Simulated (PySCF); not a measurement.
An unknown is described by computed data only.

Elements present: C, H and N. Monoisotopic mass: 129.0578 u.

* UV, strongest line: among the 10 lowest singlet transitions: S5 at 6.71 eV (185 nm, f = 0.618) [TDDFT CAM-B3LYP/def2-SVPD]
* 13C NMR: chemical shifts (computed TMS as zero) by class: 155.2 (1 C), 150.6 (1 C), 138.9 (1 C), 132.9 (1 C), 128.3 (1 C), 124.9 (1 C), 116.7 (1 C), 31.6 (1 C), 31.0 (1 C) ppm [GIAO PBE0/pcSseg-1]
* Rotational structure: rotational constants A, B, C: 3.854, 0.887, 0.728 GHz [PBE0-D3(BJ)/def2-SVP]
* NMR, other nuclei: isotropic shieldings of nuclei other than C and H, by class: -52 (1 N) ppm [GIAO PBE0/pcSseg-1]
* 1H NMR: chemical shifts (computed TMS as zero) by class: 7.65 (1 H), 7.43 (1 H), 7.27 (1 H), 3.25 (2 H), 3.24 (2 H) ppm [GIAO PBE0/pcSseg-1]
* Polarisability: 106.9 au [CAM-B3LYP/def2-SVPD]
* Triplet: lowest triplet excitation (Tamm–Dancoff): 3.70 eV [TDA CAM-B3LYP/def2-SVPD]
* UV, first state: lowest singlet excitation: 5.11 eV (243 nm, f = 0.041) [TDDFT CAM-B3LYP/def2-SVPD]

Gas-phase values; electronic properties from PySCF, density fitting. Levels stand in brackets. Isolated species at its PBE0-D3(BJ)/def2-SVP geometry, gas phase. NMR classes are plain means over equivalent atoms (diastereotopic ones count apart unless rotation or inversion swaps them), as if these changed places fast.

Q: Which formula fits the mass and the elements?

A: C9H7N (calculated 129.0578). No other formula that holds each of these elements comes within 0.0003 u with a fitting electron parity and a possible valence count.

Q: Give a SMILES that accounts for the data.

A: Numbering: `[N:1]#[C:2][c:3]1[cH:4][cH:5][c:6]2[c:7]([cH:8]1)[CH2:9][CH2:10]2`. Its formula, C9H7N, gives 7 degrees of unsaturation: 2 rings and 5 π bonds in the structure found (Kekulé form). 9 carbons fall into 9 classes; from least to most shielded: substituted aromatic carbon [C6] (155.2 ppm), substituted aromatic carbon [C7] (150.6 ppm), aromatic CH carbon [C4] (138.9 ppm), aromatic CH carbon [C8] (132.9 ppm), aromatic CH carbon [C5] (128.3 ppm), nitrile carbon [C2] (124.9 ppm), substituted aromatic carbon [C3] (116.7 ppm), benzylic-type carbon [C10] (31.6 ppm), benzylic-type carbon [C9] (31.0 ppm). Hydrogen classes from least to most shielded: 1 H on an aromatic CH carbon, C4 (7.65 ppm), 1 H on an aromatic CH carbon, C8 (7.43 ppm), 1 H on an aromatic CH carbon, C5 (7.27 ppm), 2 H on a benzylic-type carbon, C10 (3.25 ppm), 2 H on a benzylic-type carbon, C9 (3.24 ppm). The other shieldings belong to: -52 ppm, nitrile nitrogen [N1]. The optimised geometry has point group Cs and is an asymmetric top. Structure: `N#Cc1ccc2c(c1)CC2`. Computed isomers that give other values at the same levels: `c1ccc2cnccc2c1` (rotational constant A: 3.205 GHz; this holds for the one conformer computed); `C#CC#CCn1cccc1` (lowest singlet excitation: 4.60 eV (269 nm, f = 0.000)); `C=Cc1ccccc1C#N` (13C chemical shifts (computed TMS as zero) by class: 145.5 (1 C), 141.3 (1 C), 140.0 (1 C), 137.1 (1 C), 133.1 (1 C), 128.4 (1 C), 124.7 (1 C), 123.0 (1 C), 116.6 (1 C) ppm). The assignments are read from this structure; whether some other isomer fits the data as well wasn't checked.

Wall times with 17 atoms in the input: PBE0/pcSseg-1 NMR shielding (2 runs), 33 to 48 s each; PBE0-D3(BJ)/def2-SVP geometry optimisation (2 runs), 43 to 58 s each; TDDFT CAM-B3LYP/def2-SVPD (2 runs), 55 s to 6.7 min each. They ran on one thread (processor not recorded). Each time covers all that its run computed.
